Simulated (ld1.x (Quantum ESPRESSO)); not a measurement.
**What one change does to a pseudopotential (At, ultrasoft)**

```json
{"Element": "astatine (At)", "Generator": "ld1.x (Quantum ESPRESSO) 7.5", "Type": "ultrasoft", "Functional": "PBEsol", "Relativity": "scalar-relativistic", "Frozen core": "[Xe] 4f14", "Valence charge": "17", "Reference configuration": "5d10 6s1.75 6p5.25", "Partial waves": "6s (bound): rcut 1.25, rcutus 1.65 bohr; 6s channel at -0.9 Ry: rcut 1.25, rcutus 1.65 bohr; 6p (bound): rcut 2.00, rcutus 2.30 bohr; 6p channel at -0.05 Ry: rcut 2.00, rcutus 2.30 bohr; 5d (bound): rcut 1.45, rcutus 1.80 bohr; 5d channel at -2.2 Ry: rcut 1.45, rcutus 1.80 bohr", "Local potential": "all-electron potential smoothed inside 2.00 bohr (lloc = -2)", "Core correction": "Bessel-smoothed model core, default radius (core density twice the valence density)", "Augmentation charge": "built from norm-conserving waves at rcut, not smoothed further"}
```

Change: local potential all-electron potential smoothed inside 2.54 bohr (lloc = -2).

Cutoffs: the cutoffs (Ry, on a coarse ladder) from which the occupation-weighted sum of valence levels, in a spherical-Bessel basis at the reference potential, stays within 10 and 1 mRy of its value at 400 Ry; they do not see the model core or the augmentation charge, which bear on the density cutoff. Errors are all-electron minus pseudo energies relative to the spin-unpolarised reference configuration.

Task: What does the change do?

Result: The potential gets neither clearly harder nor softer (45 Ry and 80 Ry → 50 Ry and 80 Ry); the bound ghost in s disappears; the errors of the 7 common tests hardly move. A state that the projectors do not describe sees the local part alone, so a deeper or shallower local part can create or remove a ghost.

```csv
quantity,base,changed
"cutoff, loose",45 Ry,50 Ry
"cutoff, tight",80 Ry,80 Ry
bound ghosts,s,none
"error for 5d10 6s2 6p5, meV [ΔE -3.20 eV]",-2.8,-2.5
"error for 5d10 6s2 6p4, meV [ΔE 7.32 eV]",-12,-11
"error for 5d10 6s2 6p3, meV [ΔE 26.08 eV]",-27,-26
"error for 5d10 6s1 6p5, meV [ΔE 20.90 eV]",-32,-31
"error for 5d10 6s2 6p5.3, meV [ΔE -4.88 eV]",-1.4,-1.1
"error for 5d10 6s2 6p4.5, meV [ΔE 1.09 eV]",-6.4,-6.0
"error for 5d10 6s2 6p2, meV [ΔE 53.78 eV]",-51,-49
lowest overlap eigenvalue by channel,"s 0.73, p 0.46, d 0.64","s 0.00, p 0.48, d 0.79"
```

 A true bound ghost makes a file unfit for plane-wave use even where its test errors are small: the radial tests pick states by their node count and pass the ghost by.

Run times: of two timed runs behind this, the shorter took 2.6 s of wall time and the longer 4 s, on one thread (processor not recorded).
